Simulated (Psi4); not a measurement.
IPb, charge +1, singlet, geometry from GFN2-xTB (such geometries of metal compounds can be far from the true shape) (core potentials on I, Pb).

Psi4 was given this input:
```
memory 2 GB

molecule mol {
1 1
  Pb   -0.000000   -0.000000   -1.039091
  I     0.000000    0.000000    1.607650
}

set basis def2-tzvp
set reference rks

energy('r2scan')
print_variables()
```

**Question.** What does this run give for the total energy, nuclear repulsion energy, number of basis functions?

**Answer.** 
```json
{
  "total_energy": "-490.5875 Eh",
  "nuclear_repulsion_energy": "109.9645 Eh",
  "number_of_basis_functions": "100"
}
```
